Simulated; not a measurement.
Species: Zn. Configuration: [Ar] 3d9.5 4s2 5s0.5 (fractional occupations, a model configuration). All-electron calculation, Dirac Kohn-Sham, LDA (Slater exchange, Perdew-Wang correlation), spin-unpolarised, spherical densities, point nucleus; open shells fill j = l - 1/2 first. Program: a radial shooting solver on a logarithmic mesh with Libxc functionals.

Normalised radial functions P(r) = r R(r) (large component), r in bohr:

```
   r/bohr * 3p1/2, o 3d5/2 (the largest magnitude, 1.28, reaches the edge; | marks zero, & curves that meet)
 0.009165                             o*
  0.01067                             o*
  0.01242                             o*
  0.01458                             o*
  0.01697                             o *
  0.01975                             o *
  0.02318                             o  *
  0.02699                             o  *
  0.03142                             o   *
  0.03687                             o    *
  0.04292                             o     *
  0.04997                             |o      *
  0.05864                             |o       *
  0.06826                             |o         *
  0.07947                             | o         *
  0.09326                             | o           *
   0.1086                             |  o          *
   0.1264                             |   o         *
   0.1483                             |     o      *
   0.1727                             |       o  *
    0.201                             |      *  o
   0.2359                             | *         o
   0.2746                         *   |              o
   0.3197                  *          |                o
   0.3752           *                 |                  o
   0.4368      *                      |                    o
   0.5084   *                         |                     o
   0.5967  *                          |                     o
   0.6946   *                         |                    o
   0.8087       *                     |                   o
    0.949           *                 |                 o
    1.105                *            |              o
    1.286                    *        |            o
    1.509                       *     |         o
    1.757                          *  |       o
    2.045                           * |     o
      2.4                            *|   o
    2.794                             *  o
    3.253                             * o
    3.818                             *o
    4.444                             &
    5.174                             &
    6.072                             &
    7.068                             &
    8.229                             &
    9.656                             &
    11.24                             &
    13.09                             &
    15.36                             &
    17.88                             &
    20.81                             &
    24.43                             &
    28.43                             &
```

3p1/2: eigenvalue -91.571 eV, 1 radial node at r = 0.247 bohr, <r> = 0.704 bohr, 90 % of the charge inside 1.09 bohr. 3d5/2: eigenvalue -16.140 eV, 0 radial nodes, <r> = 0.878 bohr, 90 % of the charge inside 1.53 bohr.

Run time: the run behind this took 0.18 s of wall time on one thread of Arm Neoverse N1. The host was shared with other jobs.
